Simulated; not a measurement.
Al(NCS)3 (AlC₃S₃N₃). Charge 0, multiplicity 1. Geometry relaxed at B3LYP-D4/def2-SVP.

```csv
atom,x (Å),y (Å),z (Å)
Al1,-0.0022,0.0017,0.0058
N2,-1.2561,-1.0472,-0.6530
C3,-2.1060,-1.7708,-1.0999
S4,-3.2206,-2.7169,-1.6869
N5,0.1070,1.6811,-0.5181
C6,0.1701,2.8241,-0.8859
S7,0.2545,4.3220,-1.3666
N8,1.1459,-0.6300,1.1845
C9,1.9363,-1.0537,1.9853
S10,2.9711,-1.6103,3.0348
```

Estimate the harmonic wavenumbers at RKS B3LYP-D4/def2-SVP (unscaled). Is this a minimum?

28, 29, 43, 98, 108, 108, 218, 218, 275, 312, 509, 512, 512, 521, 521, 523, 578, 578, 1035, 1087, 1087, 2124, 2124, 2182 cm⁻¹. Yes, no mode is imaginary beyond noise. Zero-point energy 91.7 kJ/mol. Hardware: 2 threads of AMD EPYC 7R13 on a shared host. Wall time 3.4 min.
